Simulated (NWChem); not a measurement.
```csv
,SMILES,formula,geometry optimised at
A,[F][ZnH],ZnHF,PBE0/def2-SVP
B,[CH3][Hf](=[S])[Cl],CH3ClHfS,PBE-D3(BJ)/def2-SVP
C,[NH2][Zn][OH],ZnNH3O,PBE0/def2-SVP
D,[NH2][Sn]([OH])([OH])[OH],SnNH5O3,PBE0/def2-SVP
```

Task: Rank by dipole moment, lowest first, as NWChem gives it at BHandHLYP/def2-SVP; def2 core potentials past Kr. Flexible species stand in one conformer each, which need not be the lowest.

Result: D (0.81 D), A (2.14 D), C (2.88 D), B (6.18 D)
